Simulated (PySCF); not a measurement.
Au, charge +1, triplet (a state made from the parent by changing its charge; the spin is typed, not shown lowest) (core potentials on Au); M062X/def2-TZVP (PySCF).

Here is a job for PySCF.
```python
from pyscf import gto, scf, dft

mol = gto.M(
    atom='''
Au    0.000000    0.000000    0.000000
''',
    basis='def2-tzvp',
    ecp={'Au': 'def2-tzvp'},
    charge=1,
    spin=2,
    verbose=3,
)

mf = dft.UKS(mol)
mf.xc = 'm062x'
mf.kernel()
mf.analyze()
```

It wrote (shortened):

```
SCF not converged.
SCF energy = -135.179638475894 after 50 cycles  <S^2> = 2.0016669  2S+1 = 3.0011111
**** MO energy ****
                             alpha | beta                alpha | beta
MO #1   energy= -4.76601706753133  | -4.72571171499642  occ= 1 | 1
MO #2   energy= -2.92020964129546  | -2.85621154776152  occ= 1 | 1
MO #3   energy= -2.91992468272813  | -2.8555759895199   occ= 1 | 1
MO #4   energy= -2.86827860199386  | -2.8518364298902   occ= 1 | 1
MO #5   energy= -0.839958555475393 | -0.777668763845588 occ= 1 | 1
MO #6   energy= -0.815896675573276 | -0.758495704299084 occ= 1 | 1
MO #7   energy= -0.792783832854957 | -0.758244979059538 occ= 1 | 1
MO #8   energy= -0.792650084480865 | -0.750267548943083 occ= 1 | 1
MO #9   energy= -0.785948517102884 | -0.493244434662581 occ= 1 | 0
MO #10  energy= -0.610241903954936 | -0.42387378416887  occ= 1 | 0
MO #11  energy= -0.209288684957991 | -0.21434924351377  occ= 0 | 0
MO #12  energy= -0.209229235405915 | -0.214207868916485 occ= 0 | 0
MO #13  energy= -0.199915061560535 | -0.202722828520453 occ= 0 | 0
MO #14  energy= -0.0547176281451272 | -0.0661618476507275 occ= 0 | 0
MO #15  energy= 0.0967542136526804 | -0.0129689230633288 occ= 0 | 0
MO #16  energy= 0.0983706771244947 | 0.0217113091332283 occ= 0 | 0
MO #17  energy= 0.103554581169545  | 0.0243055519411566 occ= 0 | 0
MO #18  energy= 0.103581477678481  | 0.0243330010782131 occ= 0 | 0

WARN: Weak orthogonality for localized orbitals 2.0511895055320194e-09

WARN: Weak orthogonality for localized orbitals 2.0511895055320194e-09

WARN: System has nonzero charge 1; the dipole moment is origin-dependent.
Location of origin: [0. 0. 0.]

Dipole moment(X, Y, Z, Debye): -0.00000, -0.00000,  0.00000
```

The run did not converge; its last values are not results.
